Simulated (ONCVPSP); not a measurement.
## PBEsol ONCV dataset for U (Z = 92), scalar-relativistic all-electron reference.

Input for ONCVPSP 4.0.1:

```
# ATOM AND REFERENCE CONFIGURATION
# atsym  z   nc   nv     iexc    psfile
  U 92.00   12    7  -116133      upf
#
#   n    l    f
    1    0    2.00
    2    0    2.00
    2    1    6.00
    3    0    2.00
    3    1    6.00
    3    2   10.00
    4    0    2.00
    4    1    6.00
    4    2   10.00
    4    3   14.00
    5    0    2.00
    5    1    6.00
    5    2   10.00
    5    3    3.00
    6    0    2.00
    6    1    6.00
    6    2    1.00
    7    0    1.50
    7    1    0.50
#
# PSEUDOPOTENTIAL AND OPTIMIZATION
# lmax
    3
#
#   l,   rc,      ep,       ncon, nbas, qcut
    0    2.75    0.00    4    9    5.40
    1    2.85    0.00    3    6    5.80
    2    1.65    0.00    4    8    7.90
    3    1.90    0.00    4    9    8.10
#
# LOCAL POTENTIAL
# lloc, lpopt,  rc(5),   dvloc0
    4    1    1.30    6.00
#
# VANDERBILT-KLEINMAN-BYLANDER PROJECTORs
# l, nproj, debl
    0    2    3.60
    1    3    2.00
    2    2    2.30
    3    3    1.50
#
# MODEL CORE CHARGE
# icmod, fcfact, rcfact
    0    0.00    0.00
#
# LOG DERIVATIVE ANALYSIS
# epsh1, epsh2, depsh
   -5.00    5.00    0.04
#
# OUTPUT GRID
# rlmax, drl
    6.00    0.01
#
# TEST CONFIGURATIONS
# ncnf
    4
# nvcnf
#   n    l    f
    7
    5    2   10.00
    5    3    3.00
    6    0    2.00
    6    1    6.00
    6    2    1.00
    7    0    2.00
    7    1    0.00
#
    7
    5    2   10.00
    5    3    3.00
    6    0    2.00
    6    1    6.00
    6    2    1.00
    7    0    1.00
    7    1    0.00
#
    7
    5    2   10.00
    5    3    3.00
    6    0    2.00
    6    1    6.00
    6    2    1.00
    7    0    0.00
    7    1    0.00
#
    7
    5    2   10.00
    5    3    3.00
    6    0    2.00
    6    1    6.00
    6    2    1.00
    7    0    1.50
    7    1    0.00
#
```

Command:

```bash
oncvpsp.x < U.dat > U.out
```

Output (shortened: citation, most of the input echo, consistency checks and plot data are left out):

```
ONCVPSP  (Optimized Norm-Conservinng Vanderbilt PSeudopotential)
scalar-relativistic version 4.0.1

#   n    l    f        energy (Ha)
    1    0    2.00    -4.2656470E+03
    2    0    2.00    -7.9759661E+02
    2    1    6.00    -6.6224566E+02
    3    0    2.00    -2.0139124E+02
    3    1    6.00    -1.6384173E+02
    3    2   10.00    -1.3137244E+02
    4    0    2.00    -5.1326833E+01
    4    1    6.00    -3.9067689E+01
    4    2   10.00    -2.6767559E+01
    4    3   14.00    -1.3726432E+01
    5    0    2.00    -1.1427956E+01
    5    1    6.00    -7.6380907E+00
    5    2   10.00    -3.6619919E+00
    5    3    3.00    -1.4959348E-01
    6    0    2.00    -1.7875678E+00
    6    1    6.00    -8.8112988E-01
    6    2    1.00    -1.0670568E-01
    7    0    1.50    -1.7326219E-01
    7    1    0.50    -5.4478117E-02

Reference configufation results
  iterations    28
  all-electron total energy (Ha)   -2.79721691D+04

Begin loop to  construct optimized pseudo wave functions
and semi-local pseudopoentials for all angular momenta

Calculating optimized projector #   1

 for l=   0

    Fraction of norm inside rc  0.987741
    Optimizing pswf for qcut=   5.39 a_B^-1,  ecut=  14.55 Ha
    Residual kinetic energy error=  1.86D-08 Ha

    Energy error per electron        Cutoff
         Ha          eV             Ha
         0.01000     0.27211        5.19
         0.00100     0.02721        8.09
         0.00010     0.00272       10.04
         0.00001     0.00027       11.43

Calculating optimized projector #   2

 for l=   0

    Fraction of norm inside rc  0.157579
    Optimizing pswf for qcut=   5.39 a_B^-1,  ecut=  14.55 Ha
    Residual kinetic energy error=  9.71D-08 Ha

    Energy error per electron        Cutoff
         Ha          eV             Ha
         0.01000     0.27211        3.55
         0.00100     0.02721        8.02
         0.00010     0.00272       10.25
         0.00001     0.00027       11.89

   Wellstate for l =  1  n =  9
     eigenvalue =   1.9455
     asymptotic potential =   2.4455
     half-point radius =  5.3020

Calculating optimized projector #   1

 for l=   1

    Fraction of norm inside rc  0.939681
    Optimizing pswf for qcut=   5.81 a_B^-1,  ecut=  16.85 Ha
    Residual kinetic energy error=  3.37D-08 Ha

    Energy error per electron        Cutoff
         Ha          eV             Ha
         0.01000     0.27211        3.52
         0.00100     0.02721        6.25
         0.00010     0.00272        9.78
         0.00001     0.00027       11.63

Calculating optimized projector #   2

 for l=   1

    Fraction of norm inside rc  0.041532
    Optimizing pswf for qcut=   5.81 a_B^-1,  ecut=  16.85 Ha
    Residual kinetic energy error=  1.67D-09 Ha

    Energy error per electron        Cutoff
         Ha          eV             Ha
         0.01000     0.27211        2.44
         0.00100     0.02721        3.87
         0.00010     0.00272        8.57
         0.00001     0.00027       11.21

Calculating optimized projector #   3

 for l=   1

    Fraction of norm inside rc  0.177203
    Optimizing pswf for qcut=   5.81 a_B^-1,  ecut=  16.85 Ha
    Residual kinetic energy error=  3.50D-07 Ha

    Energy error per electron        Cutoff
         Ha          eV             Ha
         0.01000     0.27211        5.06
         0.00100     0.02721       10.78
         0.00010     0.00272       13.13
         0.00001     0.00027       14.90

Calculating optimized projector #   1

 for l=   2

    Fraction of norm inside rc  0.982329
    Optimizing pswf for qcut=   7.91 a_B^-1,  ecut=  31.27 Ha
    Residual kinetic energy error=  5.37D-04 Ha

    Energy error per electron        Cutoff
         Ha          eV             Ha
         0.01000     0.27211       25.83
         0.00100     0.02721       30.32
         0.00010     0.00272       75.00
         0.00001     0.00027       94.41

Calculating optimized projector #   2

 for l=   2

    Fraction of norm inside rc  0.077811
    Optimizing pswf for qcut=   7.91 a_B^-1,  ecut=  31.27 Ha
    Residual kinetic energy error=  3.47D-04 Ha

    Energy error per electron        Cutoff
         Ha          eV             Ha
         0.01000     0.27211       23.28
         0.00100     0.02721       29.00
         0.00010     0.00272       43.38
         0.00001     0.00027      100.92

   Wellstate for l =  3  n =  7
     eigenvalue =   1.3504
     asymptotic potential =   1.8504
     half-point radius =  4.9914

   Wellstate for l =  3  n =  7
     eigenvalue =   2.8504
     asymptotic potential =   3.3504
     half-point radius =  3.3315

Calculating optimized projector #   1

 for l=   3

    Fraction of norm inside rc  0.778137
    Optimizing pswf for qcut=   8.10 a_B^-1,  ecut=  32.83 Ha
    Residual kinetic energy error=  5.67D-05 Ha

    Energy error per electron        Cutoff
         Ha          eV             Ha
         0.01000     0.27211       24.67
         0.00100     0.02721       28.46
         0.00010     0.00272       31.79
         0.00001     0.00027       85.77

Calculating optimized projector #   2

 for l=   3

    Fraction of norm inside rc  0.083695
    Optimizing pswf for qcut=   8.10 a_B^-1,  ecut=  32.83 Ha
    Residual kinetic energy error=  9.81D-05 Ha

    Energy error per electron        Cutoff
         Ha          eV             Ha
         0.01000     0.27211       23.89
         0.00100     0.02721       28.70
         0.00010     0.00272       33.62
         0.00001     0.00027       75.56

Calculating optimized projector #   3

 for l=   3

    Fraction of norm inside rc  0.186971
    Optimizing pswf for qcut=   8.10 a_B^-1,  ecut=  32.83 Ha
    Residual kinetic energy error=  7.81D-04 Ha

    Energy error per electron        Cutoff
         Ha          eV             Ha
         0.01000     0.27211       27.79
         0.00100     0.02721       32.56
         0.00010     0.00272       45.67
         0.00001     0.00027       85.15

Construct Vanderbilt / Kleinmman-Bylander projectors

B matrix Hermiticity error, ll=   0
   1   2    1.5866E-04

  Orthonormal projector coefficients  6.4309E+00  1.2772E+00

B matrix Hermiticity error, ll=   1
   1   2    4.2019E-05
   1   3    2.5155E-04
   2   3   -5.7369E-05

  Orthonormal projector coefficients  6.6963E+00  1.6493E+00  1.2934E-01

B matrix Hermiticity error, ll=   2
   1   2    6.1639E-04

  Orthonormal projector coefficients -5.5080E+00 -1.5714E+00

B matrix Hermiticity error, ll=   3
   1   2   -1.9525E-04
   1   3   -4.5024E-04
   2   3   -1.2991E-04

  Orthonormal projector coefficients -7.3923E+00 -3.9712E+00 -1.2122E+00

Pseudoatom total energy -215.873422

Diagnostic tests using Vanderbilt-Kleinman-Bylander pseudopotentials
  1 or more projectors used as specified by nproj input data

   l    rcore       rmatch      e in        delta e   norm test  slope test

   0   2.7564355   2.8401269  -1.7875678   0.0000006   1.0001473   1.0001342
   0   2.7564355   2.8401269  -0.1732622   0.0000004   1.0000212   1.0000172

   1   2.8571676   2.9439174  -0.8811299  -0.0000004   1.0000982   1.0000975
   1   2.8571676   2.9439174  -0.0544781   0.0000008   1.0000226   1.0000159
   1   2.8571676   2.9439174   1.9455219   0.0000064   1.0002282   1.0002282

   2   1.6577517   1.7080846  -3.6619919  -0.0000055   1.0004035   1.0003997
   2   1.6577517   1.7080846  -0.1067057   0.0000133   1.0000774   1.0000623

   3   1.9022738   1.9600310  -0.1495935  -0.0000006   1.0001593   1.0001532
   3   1.9022738   1.9600310   1.3504065   0.0000255   1.0003382   1.0003382
   3   1.9022738   1.9600310   2.8504065   0.0000748   1.0003430   1.0003430

 Testing for bound ghosts
   n   l    E NL Schr. Eq   E Basis Diag.   E Cutoff

   1   0       -1.787567       -1.787561     46.38
   2   0       -0.173262       -0.168237     46.38

   2   1       -0.881130       -0.881097     27.50
   3   1       -0.054477       -0.029249     27.50

   3   2       -3.661997       -3.661992    126.66
   4   2       -0.106692       -0.052169    126.66

   4   3       -0.149594       -0.148427    168.86

 Testing for highly-localized positive-energy ghosts
       l    <radius>/rc     E Basis Diag.   E Cutoff

       0        0.565385        1.593951     46.38  WARNING - GHOST(+)

       1        0.852118        6.452501     27.50  WARNING - GHOST(+)

Test configuration 0

   n   l     f        eae           eps        diff
   1   0  2.0000-4265.64701059
   2   0  2.0000 -797.59661153
   2   1  6.0000 -662.24565565
   3   0  2.0000 -201.39123703
   3   1  6.0000 -163.84172670
   3   2 10.0000 -131.37243865
   4   0  2.0000  -51.32683285
   4   1  6.0000  -39.06768935
   4   2 10.0000  -26.76755891
   4   3 14.0000  -13.72643207
   5   0  2.0000  -11.42795637
   5   1  6.0000   -7.63809074
   5   2 10.0000   -3.66199186   -3.66199736   -5.49D-06
   5   3  3.0000   -0.14959348   -0.14959407   -5.90D-07
   6   0  2.0000   -1.78756780   -1.78756724    5.69D-07
   6   1  6.0000   -0.88112988   -0.88113024   -3.60D-07
   6   2  1.0000   -0.10670568   -0.10669240    1.33D-05
   7   0  1.5000   -0.17326219   -0.17326182    3.66D-07
   7   1  0.5000   -0.05447812   -0.05447734    7.76D-07

    Total energies and differences
      AE_ref= -2.79721691D+04  AE_tst= -2.79721691D+04  dif=  0.00D+00
      PS_ref= -2.15873422D+02  PS_tst= -2.15873422D+02  dif=  9.81D-12
      PSP excitation error= -9.81D-12

Test configuration 1

   n   l     f        eae           eps        diff
   1   0  2.0000-4265.62058455
   2   0  2.0000 -797.57042949
   2   1  6.0000 -662.21947878
   3   0  2.0000 -201.36514477
   3   1  6.0000 -163.81563523
   3   2 10.0000 -131.34634962
   4   0  2.0000  -51.30068439
   4   1  6.0000  -39.04153869
   4   2 10.0000  -26.74141225
   4   3 14.0000  -13.70029885
   5   0  2.0000  -11.40180278
   5   1  6.0000   -7.61192211
   5   2 10.0000   -3.63578597   -3.63526795    5.18D-04
   5   3  3.0000   -0.12358860   -0.12351765    7.09D-05
   6   0  2.0000   -1.76086273   -1.76079481    6.79D-05
   6   1  6.0000   -0.85468467   -0.85477559   -9.09D-05
   6   2  1.0000   -0.08628053   -0.08627830    2.23D-06
   7   0  2.0000   -0.15679805   -0.15679055    7.50D-06

    Total energies and differences
      AE_ref= -2.79721691D+04  AE_tst= -2.79722276D+04  dif= -5.85D-02
      PS_ref= -2.15873422D+02  PS_tst= -2.15931961D+02  dif= -5.85D-02
      PSP excitation error=  2.60D-05

Test configuration 2

   n   l     f        eae           eps        diff
   1   0  2.0000-4265.84484760
   2   0  2.0000 -797.79372118
   2   1  6.0000 -662.44279156
   3   0  2.0000 -201.58805245
   3   1  6.0000 -164.03854438
   3   2 10.0000 -131.56924097
   4   0  2.0000  -51.52368708
   4   1  6.0000  -39.26454471
   4   2 10.0000  -26.96440033
   4   3 14.0000  -13.92324456
   5   0  2.0000  -11.62472099
   5   1  6.0000   -7.83488017
   5   2 10.0000   -3.85881061   -3.85943510   -6.24D-04
   5   3  3.0000   -0.34602855   -0.34620663   -1.78D-04
   6   0  2.0000   -1.98484452   -1.98504872   -2.04D-04
   6   1  6.0000   -1.07845696   -1.07845716   -2.08D-07
   6   2  1.0000   -0.29054980   -0.29050814    4.17D-05
   7   0  1.0000   -0.34268850   -0.34269682   -8.32D-06

    Total energies and differences
      AE_ref= -2.79721691D+04  AE_tst= -2.79719797D+04  dif=  1.89D-01
      PS_ref= -2.15873422D+02  PS_tst= -2.15683919D+02  dif=  1.90D-01
      PSP excitation error= -1.12D-04

Test configuration 3

   n   l     f        eae           eps        diff
   1   0  2.0000-4266.10411600
   2   0  2.0000 -798.05164895
   2   1  6.0000 -662.70074455
   3   0  2.0000 -201.84534402
   3   1  6.0000 -164.29583469
   3   2 10.0000 -131.82652323
   4   0  2.0000  -51.78105241
   4   1  6.0000  -39.52190531
   4   2 10.0000  -27.22173119
   4   3 14.0000  -14.18050880
   5   0  2.0000  -11.88179683
   5   1  6.0000   -8.09196070
   5   2 10.0000   -4.11590916   -4.11834397   -2.43D-03
   5   3  3.0000   -0.60116752   -0.60175504   -5.88D-04
   6   0  2.0000   -2.24256016   -2.24327555   -7.15D-04
   6   1  6.0000   -1.33422409   -1.33414466    7.94D-05
   6   2  1.0000   -0.52032142   -0.52027448    4.69D-05

    Total energies and differences
      AE_ref= -2.79721691D+04  AE_tst= -2.79715374D+04  dif=  6.32D-01
      PS_ref= -2.15873422D+02  PS_tst= -2.15241446D+02  dif=  6.32D-01
      PSP excitation error= -3.74D-04

Test configuration 4

   n   l     f        eae           eps        diff
   1   0  2.0000-4265.72775450
   2   0  2.0000 -797.67715931
   2   1  6.0000 -662.32621833
   3   0  2.0000 -201.47171610
   3   1  6.0000 -163.92220760
   3   2 10.0000 -131.45291171
   4   0  2.0000  -51.40730543
   4   1  6.0000  -39.14816220
   4   2 10.0000  -26.84802814
   4   3 14.0000  -13.80689679
   5   0  2.0000  -11.50840497
   5   1  6.0000   -7.71854727
   5   2 10.0000   -3.74244782   -3.74242694    2.09D-05
   5   3  3.0000   -0.23010745   -0.23014505   -3.76D-05
   6   0  2.0000   -1.86802163   -1.86806697   -4.53D-05
   6   1  6.0000   -0.96190492   -0.96195236   -4.74D-05
   6   2  1.0000   -0.18459862   -0.18457564    2.30D-05
   7   0  1.5000   -0.24720094   -0.24719630    4.64D-06

    Total energies and differences
      AE_ref= -2.79721691D+04  AE_tst= -2.79721269D+04  dif=  4.22D-02
      PS_ref= -2.15873422D+02  PS_tst= -2.15831215D+02  dif=  4.22D-02
      PSP excitation error= -3.08D-05
```

The run took about 10 s on one core of a shared server CPU.
